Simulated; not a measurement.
`[CH3][Zn][CH2]F` → `[CH2]` (triplet) + `F[CH2][ZnH]`  (formal loss of a carbene)

Computed with an electronic-structure code on PBE0-D4/def2-TZVP structures; ΔE is electronic, products minus reactants. CBS: MP2 limit from def2 TZ/QZ plus the TZ coupled-cluster correction, frozen cores. This one scheme is used for every species. Functionals use def2-TZVPP. Triplets are unrestricted, without spin–orbit coupling. Scalar relativity is left out up to krypton. Each species was taken in one conformer, which may not be the lowest.

`[CH3][Zn][CH2]F`:

Cartesian coordinates in Å:
```
C 0.878 0.160 -1.755
Zn -0.003 -0.048 -0.041
C -0.889 -0.228 1.711
F -0.688 0.946 2.455
H 1.346 1.144 -1.836
H 0.165 0.058 -2.578
H 1.657 -0.595 -1.890
H -0.494 -1.059 2.305
H -1.971 -0.378 1.629
```

`[CH2]` (triplet):

```xyz
3

C    -0.197    0.073   -0.178
H     0.070   -0.969   -0.261
H     0.127    0.896    0.440
```

`F[CH2][ZnH]`:

Cartesian coordinates in Å:
```
F 1.255 0.891 0.752
C -0.052 0.421 0.556
Zn -0.075 -0.796 -0.997
H -0.697 1.296 0.419
H -0.366 -0.069 1.483
H -0.065 -1.742 -2.213
```

```json
{"level": "r2SCAN-D4", "ΔE (kJ/mol)": "443.7", "difference from CCSD(T)/CBS": "-24.7"}
{"level": "PBE0-D4", "ΔE (kJ/mol)": "461.1", "difference from CCSD(T)/CBS": "-7.3"}
{"level": "ωB97X-V", "ΔE (kJ/mol)": "472.6", "difference from CCSD(T)/CBS": "4.2"}
{"level": "B2PLYP", "ΔE (kJ/mol)": "458.1", "difference from CCSD(T)/CBS": "-10.3"}
{"level": "PBE0", "ΔE (kJ/mol)": "458.0", "difference from CCSD(T)/CBS": "-10.4"}
{"level": "HF/def2-TZVPP", "ΔE (kJ/mol)": "307.3", "difference from CCSD(T)/CBS": "-161.1"}
{"level": "MP2/def2-TZVPP", "ΔE (kJ/mol)": "472.6", "difference from CCSD(T)/CBS": "4.2"}
{"level": "CCSD/def2-TZVPP", "ΔE (kJ/mol)": "441.9", "difference from CCSD(T)/CBS": "-26.5"}
{"level": "HF/CBS(def2)", "ΔE (kJ/mol)": "307.9", "difference from CCSD(T)/CBS": "-160.5"}
{"level": "MP2/CBS(def2)", "ΔE (kJ/mol)": "486.7", "difference from CCSD(T)/CBS": "18.3"}
{"level": "CCSD(T)/CBS", "ΔE (kJ/mol)": "468.4", "difference from CCSD(T)/CBS": "0"}
```

Largest T1 diagnostic among the species: 0.014.

The D4 term adds +5.7 kJ/mol with B3LYP and +3.0 kJ/mol with PBE0; it sums over pairs of atoms, weighted by their polarisabilities, and B3LYP, whose exchange is more repulsive, gets the larger term. From PBE to PBE0 (25 % exact exchange), in def2-TZVPP and without D4, ΔE moves by −10.5 kJ/mol. In def2-TZVPP, CCSD(T) changes the Hartree–Fock value by +147.0 kJ/mol (the triples alone add +12.4 kJ/mol) and MP2 changes it by +165.3 kJ/mol.

B3LYP here is the variant with VWN-RPA as its local correlation; programs differ in this.

CCSD(T)/CBS has its own doubt, a few kJ/mol, so smaller differences from it don't rank the levels.

Wall-clock times of runs on species here (3 to 9 atoms): CCSD(T)/def2-TZVPP single point, 1 s on 2 threads; PBE0-D4/def2-TZVPP single point (3 runs), 0.5 to 3 s each on 2 to 4 threads; r2SCAN-D4/def2-TZVPP single point (3 runs), 0.91 to 3.7 s each on 2 to 4 threads; wB97X-V/def2-TZVPP single point (3 runs), 0.96 to 7 s each on 2 to 4 threads; PBE0-D4/def2-TZVP relaxation (3 runs), 2.4 to 21 s each on 2 to 4 threads; PBE0-D4/def2-TZVP vibrational analysis (2 runs), 1.9 to 54 s each on 2 threads. They ran on various AMD EPYC and Intel Xeon processors. The hosts were shared with other jobs. The program was a development build.
